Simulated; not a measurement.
`C#C[SiH](Cl)Cl` + `COC` → `CO[SiH](Cl)Cl` + `C#CC` at 700 K and 1 bar (formal exchange of groups at the Si–C bond).

Gas-phase electronic energies from the program, PBE0-D4/def2-TZVP geometries. CCSD(T)/CBS adds triple-zeta CCSD(T) − MP2 to the extrapolated MP2 energy (def2 sets, frozen cores). This one scheme is used for every species. One conformer a species, not always the lowest.

```json
{"species": "`C#C[SiH](Cl)Cl`", "CCSD(T)/CBS energy (Eh)": "-1285.99086", "H − E (kJ/mol)": "148.6", "S (J/(mol·K))": "438.5"}
{"species": "`COC`", "CCSD(T)/CBS energy (Eh)": "-154.86276", "H − E (kJ/mol)": "259.9", "S (J/(mol·K))": "338.3"}
{"species": "`CO[SiH](Cl)Cl`", "CCSD(T)/CBS energy (Eh)": "-1324.41131", "H − E (kJ/mol)": "217.6", "S (J/(mol·K))": "466.4"}
{"species": "`C#CC`", "CCSD(T)/CBS energy (Eh)": "-116.49627", "H − E (kJ/mol)": "191.4", "S (J/(mol·K))": "312.9"}
```

H − E and S are ideal-gas, rigid-rotor, harmonic terms from PBE0-D4/def2-TZVP, for one conformer and one mirror image of each species. 1 Eh = 2625.50 kJ/mol, R = 8.31446 J/(mol·K).

**Question.** By hand: ΔE, ΔH, ΔS and ΔG.

**Answer.** ΔE = (-1324.41131) + (-116.49627) − (-1285.99086) − (-154.86276) = -0.05396 Eh = -141.7 kJ/mol. Δ(H − E) = 217.6 + 191.4 − 148.6 − 259.9 = 0.5, so ΔH = -141.2 kJ/mol. ΔS = 466.4 + 312.9 − 438.5 − 338.3 = 2.5 J/(mol·K). ΔG = -141.2 − 700 × (2.5)/1000 = -142.9 kJ/mol.

**Question.** By hand: the equilibrium constant, and the temperature at which ΔG would vanish if ΔH and ΔS stayed fixed.

**Answer.** log₁₀ K = −ΔG/(RT ln 10) = 10.7. ΔH and −TΔS have one sign here, so there is no such temperature. One of them is within its doubt of zero, so this could turn.

The number of gas molecules stays the same, so ΔS is small and ΔH decides. A doubt of 5 kJ/mol in ΔE shifts log₁₀ K by 0.4 here. Other conformers and mirror images would add mixing entropy, several J/(mol·K) or more a flexible species. These are equilibria of isolated gas molecules and say nothing of rates. Largest T1 diagnostic: 0.011 (customary marks: 0.02 for closed shells, 0.045 for open ones).

Wall times of runs on species here (7 to 9 atoms): PBE0-D4/def2-TZVP relaxation (4 runs), 4.9 to 54 s each; PBE0-D4/def2-TZVP vibrational analysis (4 runs), 21 s to 4.8 min each. They ran on 2 to 4 threads of Arm Neoverse V1 (where recorded). Some hosts were shared, and the program was a development build.
